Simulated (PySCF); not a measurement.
Isomers of C8H6N2S, one GFN2-xTB conformer each. Single-point energies are computed at PBE0/pcSseg-1 (PySCF, gas phase, no added dispersion term), electronic only.

```tsv
SMILES	GFN2-xTB relative energy (kcal/mol)
c1ccc(-c2nncs2)cc1	0.0
c1ccc(-c2csnn2)cc1	7.0
c1ccc(-c2cnns2)cc1	6.1
```

Conformers: `[cH:1]1[cH:2][cH:3][c:4](-[c:5]2[n:6][n:7][cH:8][s:9]2)[cH:10][cH:11]1` with C3–C4–C5–N6 180°; `[cH:1]1[cH:2][cH:3][c:4](-[c:5]2[cH:6][s:7][n:8][n:9]2)[cH:10][cH:11]1` with C3–C4–C5–C6 180°; `[cH:1]1[cH:2][cH:3][c:4](-[c:5]2[cH:6][n:7][n:8][s:9]2)[cH:10][cH:11]1` with C3–C4–C5–C6 180°.

Problem. What does PBE0/pcSseg-1 give for the same structures?

Solution. 
```json
{"SMILES": "c1ccc(-c2nncs2)cc1", "PBE0/pcSseg-1 E (Eh)": "-815.43544", "PBE0/pcSseg-1 (kcal/mol)": "0.0", "GFN2-xTB (kcal/mol)": "0.0", "point group": "Cs"}
{"SMILES": "c1ccc(-c2csnn2)cc1", "PBE0/pcSseg-1 E (Eh)": "-815.42362", "PBE0/pcSseg-1 (kcal/mol)": "7.4", "GFN2-xTB (kcal/mol)": "7.0", "point group": "Cs"}
{"SMILES": "c1ccc(-c2cnns2)cc1", "PBE0/pcSseg-1 E (Eh)": "-815.42073", "PBE0/pcSseg-1 (kcal/mol)": "9.2", "GFN2-xTB (kcal/mol)": "6.1", "point group": "Cs"}
```

Both levels put the same isomer lowest; measured from each level's own lowest isomer, the values differ by up to 3.1 kcal/mol (c1ccc(-c2cnns2)cc1: 6.1 against 9.2). Neighbours under 2.5 kcal/mol apart (c1ccc(-c2csnn2)cc1 and c1ccc(-c2cnns2)cc1) can change places with a better method, another conformer or zero-point energy.

Problem. Which frontier levels, dipoles and rotational constants go with these structures?

Solution. 
```json
{"SMILES": "c1ccc(-c2nncs2)cc1", "HOMO (eV, PBE0/pcSseg-1)": "-7.13", "LUMO (eV)": "-1.93", "dipole (D)": "3.20", "A, B, C (MHz)": "2833, 630.2, 515.5"}
{"SMILES": "c1ccc(-c2csnn2)cc1", "HOMO (eV, PBE0/pcSseg-1)": "-6.95", "LUMO (eV)": "-1.78", "dipole (D)": "3.35", "A, B, C (MHz)": "3387, 544.9, 469.4"}
{"SMILES": "c1ccc(-c2cnns2)cc1", "HOMO (eV, PBE0/pcSseg-1)": "-7.17", "LUMO (eV)": "-2.16", "dipole (D)": "4.72", "A, B, C (MHz)": "2918, 613.5, 506.9"}
```

Timing: 3 timed runs behind this (PBE0/pcSseg-1 NMR shielding; inputs of 17 atoms) needed 45 to 52 s of wall time each, on one thread of Arm Neoverse V1 or Arm Neoverse V2. The hosts were shared with other jobs.
